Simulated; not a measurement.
Species: Zn28+. Configuration: [He] (the NIST ground configuration).

All-electron calculation, scalar-relativistic Kohn-Sham, PBE, spin-polarised, spherical densities, finite nucleus; Fermi nuclear charge, rms radius 3.9283 fm. Program: a radial shooting solver on a logarithmic mesh with Libxc functionals.

Energy parts (hartree):
part                       energy
total                  -891.75923
kinetic                 913.54409
electron-nucleus      -1824.45419
Hartree                  37.69087
exchange-correlation    -18.54000

Orbitals (lengths in bohr, moments of r in powers of bohr; r(max) is where P^2 peaks):
[
 {"orbital": "1s", "occ.": "2", "eigenvalue (hartree)": "-429.5770", "r(max)": "0.03280"},
 {"orbital": "2s", "occ.": "0", "eigenvalue (hartree)": "-103.6063", "r(max)": "0.1763"},
 {"orbital": "2p", "occ.": "0", "eigenvalue (hartree)": "-101.2493", "r(max)": "0.1376"}
]

The highest occupied level is 1s at -11689.4 eV. For comparison, the ionisation energy in NIST's Atomic Spectra Database is 11864.9 eV (theoretical). In exact Kohn-Sham theory the highest level is minus the ionisation energy, but local and semilocal functionals leave it too shallow, through self-interaction and a potential that decays too fast; potentials with the right tail come closer. The electron density at the nucleus is 2.303e+04 e/bohr^3 (large components only). Summed over all electrons, <r^2> = 0.006677 bohr^2, which gives a Langevin (diamagnetic) susceptibility term of -0.00529 x 10^-6 cm^3/mol. The density falls to 0.001 e/bohr^3 at r = 0.28 bohr.

Cost: the run behind this needed 0.04 s of wall time on one thread (processor not recorded).
